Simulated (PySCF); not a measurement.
AgCl, charge +1, doublet, at a GFN2-xTB geometry (such geometries of metal compounds can be far from the true shape) (the multiplicity is a formal guess) (core potentials on Ag), atoms displaced at random by about 0.08 Å a coordinate.

PySCF was given this input:
```python
from pyscf import gto, scf, dft

mol = gto.Mole()
mol.atom = '''
    Ag    0.055549   -0.093954   -0.669799
    Cl    0.007720   -0.114499    1.620648
'''
mol.basis = 'def2-svp'
mol.ecp = {'Ag': 'def2-svp'}
mol.charge = 1
mol.spin = 1
mol.verbose = 4
mol.build()

mf = dft.UKS(mol)
mf.xc = 'b3lyp'
mf.kernel()
g = mf.nuc_grad_method()
grad = g.kernel()
```

Question: What does this run give for the number of basis functions, HOMO energy, <S^2>, Mulliken (on the basis functions themselves) charges in atom order, total energy, nuclear repulsion energy?

Answer: 
```
Quantity                                                                         Value
------------------------------------------------------------------  ------------------
number of basis functions                                                           49
HOMO energy                                                                  -15.24 eV
<S^2>                                                                            0.753
Mulliken (on the basis functions themselves) charges in atom order  Ag1 0.75, Cl2 0.25
total energy                                                              -606.7372 Eh
nuclear repulsion energy                                                    74.6056 Eh
```

These values belong to the state on which the SCF converged, which isn't shown to be the lowest.
